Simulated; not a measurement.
[OsCp(C5H4CH2OH)]+ (C₁₁H₁₂OOs⁺), 25 atoms. Hardware: 2 threads of AMD EPYC 7R13 on a shared host and a share (18 GiB) of an NVIDIA H100 80GB HBM3.

In the def2 sets Os takes a core potential; there is no spin–orbit coupling. Correlated methods freeze 12 core orbitals; core or outer-core shells of Os are correlated, in sets that lack core-valence functions. Single mean-field runs in def2-TZVP are fitted with def2-universal-jkfit.

Q: How many basis functions does each of these runs have, and roughly what does it cost? PBE-D4/def2-TZVP, charge 1 doublet, energy and forces, from earlier orbitals; PBE-D4/def2-SVP, charge 1 doublet, energy, from earlier orbitals; PBE0-D4/def2-SVP, charge 1 doublet, energy with a search over starts; PBE0-D4/def2-SVP, charge 1 doublet, energy, from earlier orbitals; RPA@PBE/def2-TZVP, charge 1 doublet, energy, from earlier orbitals; PBE0-D4/def2-TZVP, charge 1 doublet, energy, from earlier orbitals; MP2/def2-TZVP, charge 1 doublet, energy, from earlier orbitals; r2SCAN-D4/def2-SVP, charge 1 doublet, relaxation, 18 steps; r2SCAN-D4/def2-TZVP, charge 1 doublet, energy, from earlier orbitals; CAM-B3LYP-D4/def2-TZVP, charge 1 doublet, energy, from earlier orbitals.

A: Other jobs shared the machine, so times can vary by a factor of up to 3.

| run | functions | fitting or Cholesky vectors | wall time | peak host memory (GiB) |
| --- | --- | --- | --- | --- |
| PBE-D4/def2-SVP, charge 1 doublet, energy, from earlier orbitals | 260 | 2874 | 8.5 s | 0.96 |
| r2SCAN-D4/def2-TZVP, charge 1 doublet, energy, from earlier orbitals | 484 | 1345 | 9.5 s | 1.3 |
| MP2/def2-TZVP, charge 1 doublet, energy, from earlier orbitals | 484 | 3380 | 9.5 s | 1.1 |
| PBE-D4/def2-TZVP, charge 1 doublet, energy and forces, from earlier orbitals | 484 | 1345 | 12 s | 1.1 |
| CAM-B3LYP-D4/def2-TZVP, charge 1 doublet, energy, from earlier orbitals | 484 | 1345 | 12 s | 1.1 |
| PBE0-D4/def2-TZVP, charge 1 doublet, energy, from earlier orbitals | 484 | 1345 | 13 s | 1 |
| PBE0-D4/def2-SVP, charge 1 doublet, energy, from earlier orbitals | 260 | 2914 | 13 s | 0.98 |
| RPA@PBE/def2-TZVP, charge 1 doublet, energy, from earlier orbitals | 484 | 3380 | 14 s | 3.2 |
| PBE0-D4/def2-SVP, charge 1 doublet, energy with a search over starts | 260 | 2914 | 17 s | 0.99 |
| r2SCAN-D4/def2-SVP, charge 1 doublet, relaxation, 18 steps | 260 | 2874 | 1.8 min | 0.98 |
